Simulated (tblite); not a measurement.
CH5AlAsF.
Atom-mapped SMILES: `[CH3:1][AsH:2][AlH:3][F:4]` (hydrogens: H5, H6, H7 on C1; H8 on As2; H9 on Al3)

Computed with GFN2-xTB (tblite), gas phase: L-BFGS steps from a force-field or distance-geometry start until the largest atomic force falls under 0.01 eV/Å.

Step 26: E = -352.0767 eV
```
atom  x, y, z in Å  |  force x, y, z in eV/Å
C1     -1.4826    0.0337   -0.1021   -0.005   0.012   0.050
As2    -0.1246   -1.0699    0.8885   -0.077   0.044  -0.038
Al3     1.7040    0.3915    0.3233   -0.050  -0.040  -0.046
F4      3.1270   -0.1913   -0.2815    0.090  -0.009   0.037
H5     -2.4857   -0.2840    0.1868    0.021   0.015  -0.031
H6     -1.3789   -0.0769   -1.1811   -0.016   0.032   0.093
H7     -1.3816    1.0886    0.1563    0.005  -0.030  -0.011
H8      0.3315   -1.8209   -0.3461    0.059  -0.065  -0.032
H9      1.7043    1.9351    0.3306   -0.027   0.041  -0.022
```

Step 27: E = -352.0779 eV
```
atom  x, y, z in Å  |  force x, y, z in eV/Å
C1     -1.4803    0.0341   -0.0996   -0.005   0.007   0.041
As2    -0.1266   -1.0735    0.8848   -0.061   0.017   0.021
Al3     1.6963    0.3908    0.3230    0.012  -0.033  -0.057
F4      3.1216   -0.1982   -0.2745    0.061   0.007   0.049
H5     -2.4840   -0.2795    0.1868   -0.020  -0.015  -0.027
H6     -1.3730   -0.0753   -1.1772   -0.030   0.040   0.056
H7     -1.3796    1.0869    0.1621    0.024   0.015  -0.010
H8      0.3421   -1.8143   -0.3503    0.049  -0.071  -0.052
H9      1.6972    1.9350    0.3196   -0.030   0.032  -0.023
```

Step 28: E = -352.0789 eV
```
atom  x, y, z in Å  |  force x, y, z in eV/Å
C1     -1.4791    0.0346   -0.0976   -0.009   0.006   0.029
As2    -0.1288   -1.0747    0.8817   -0.028  -0.017   0.053
Al3     1.6917    0.3901    0.3206    0.052  -0.021  -0.058
F4      3.1202   -0.2025   -0.2688    0.037   0.020   0.057
H5     -2.4828   -0.2771    0.1868   -0.053  -0.031  -0.017
H6     -1.3709   -0.0731   -1.1741   -0.032   0.040   0.014
H7     -1.3781    1.0859    0.1656    0.033   0.050  -0.001
H8      0.3494   -1.8130   -0.3528    0.032  -0.062  -0.051
H9      1.6920    1.9358    0.3133   -0.032   0.015  -0.026
```

Step 29: E = -352.0801 eV
```
atom  x, y, z in Å  |  force x, y, z in eV/Å
C1     -1.4786    0.0355   -0.0954   -0.019   0.008   0.012
As2    -0.1305   -1.0752    0.8784    0.016  -0.055   0.062
Al3     1.6887    0.3896    0.3152    0.075  -0.008  -0.045
F4      3.1218   -0.2064   -0.2614    0.020   0.032   0.059
H5     -2.4824   -0.2750    0.1868   -0.076  -0.040  -0.004
H6     -1.3714   -0.0689   -1.1713   -0.027   0.035  -0.029
H7     -1.3769    1.0857    0.1690    0.039   0.073   0.011
H8      0.3568   -1.8167   -0.3549    0.004  -0.037  -0.033
H9      1.6859    1.9373    0.3083   -0.031  -0.007  -0.033
```

**Question.** Estimate the geometry and energy of step 30. (The exact step hangs on the optimiser's Hessian estimate; all steps are aligned on step 29, rigid shifts and turns removed.)

**Answer.** E = -352.0814 eV, largest force 0.100 eV/Å
```
atom  x, y, z in Å  |  force x, y, z in eV/Å
C1     -1.4789    0.0368   -0.0934   -0.029   0.013  -0.006
As2    -0.1306   -1.0756    0.8754    0.052  -0.077   0.038
Al3     1.6877    0.3895    0.3070    0.070  -0.001  -0.017
F4      3.1264   -0.2094   -0.2523    0.016   0.040   0.052
H5     -2.4834   -0.2732    0.1872   -0.072  -0.041   0.008
H6     -1.3745   -0.0631   -1.1695   -0.018   0.026  -0.050
H7     -1.3760    1.0868    0.1723    0.040   0.068   0.022
H8      0.3636   -1.8251   -0.3566   -0.032   0.000  -0.003
H9      1.6792    1.9393    0.3047   -0.026  -0.028  -0.044
```

The energy changes by -0.0013 eV. The first-order estimate −F·Δx gives -0.0018 eV and the mean of the old and new forces, exact on a quadratic surface, -0.0013 eV. The step makes an angle of 65° with the force vector and moves no atom by more than 0.011 Å.

The cost below is that of the whole relaxation. On one thread, Arm Neoverse N1 (aarch64), no GPU (shared host), this took 0.7 s.
